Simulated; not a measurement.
All-electron atom: Og I in [Rn] 5f14 6d10 7s2 7p6 (a chosen configuration; the ground configuration is not known). Method: scalar-relativistic Kohn-Sham, LDA (Slater exchange, Perdew-Wang correlation), spin-polarised, spherical densities, finite nucleus; Fermi nuclear charge, rms radius 6.14 fm (estimated from 0.836 A^(1/3) + 0.57 fm); hard spherical wall at 5 bohr; computed with a radial shooting solver on a logarithmic mesh with Libxc functionals.

Normalised radial functions P(r) = r R(r), r in bohr:

```
   r/bohr * 6d, o 7s (the largest magnitude, 1.04, reaches the edge; | marks zero, & curves that meet)
 0.001891                             *  o
 0.002184                             *  o
 0.002543                             *  o
  0.00296                             *  o
 0.003418                             * o
  0.00398                             * o
 0.004596                             * o
 0.005351                             * o
 0.006229                             *o
 0.007194                             *o
 0.008375                             &
 0.009672                             &
  0.01126                            o|*
  0.01311                           o |*
  0.01514                          o  |*
  0.01762                          o  |*
  0.02035                          o  | *
  0.02369                          o  |  *
  0.02736                          o  |  *
  0.03186                           o |   *
  0.03708                            o|    *
  0.04283                             |o    *
  0.04986                             |  o   *
  0.05758                             |   o   *
  0.06703                             |    o *
  0.07804                             |   o *
  0.09012                             |  o*
   0.1049                             o*
   0.1212                          o* |
   0.1411                       &     |
   0.1629                    * o      |
   0.1897                   *    o    |
   0.2208                     *      o|
    0.255                         *   |   o
   0.2968                             |  *    o
   0.3428                             |        &
   0.3991                             |    o        *
   0.4646                            o|             *
   0.5366                     o       |         *
   0.6247                 o           |*
   0.7214                 o  *        |
   0.8398           *           o     |
   0.9777    *                        |  o
    1.129  *                          |           o
    1.314   *                         |                   o
    1.518       *                     |                      o
    1.767             *               |                      o
    2.041                  *          |                   o
    2.376                      *      |              o
    2.766                         *   |         o
    3.195                           * |     o
    3.719                            *|  o
    4.295                             *o
        5                             &
```

6d: eigenvalue -33.307 eV, 3 radial nodes at r = 0.110, 0.278, 0.634 bohr, <r> = 1.30 bohr, 90 % of the charge inside 1.90 bohr. 7s: eigenvalue -25.361 eV, 6 radial nodes at r = 0.00876, 0.0399, 0.105, 0.226, 0.453, 0.937 bohr, <r> = 1.80 bohr, 90 % of the charge inside 2.57 bohr.

Timing: the calculation behind this took 0.43 s on one thread (processor not recorded).
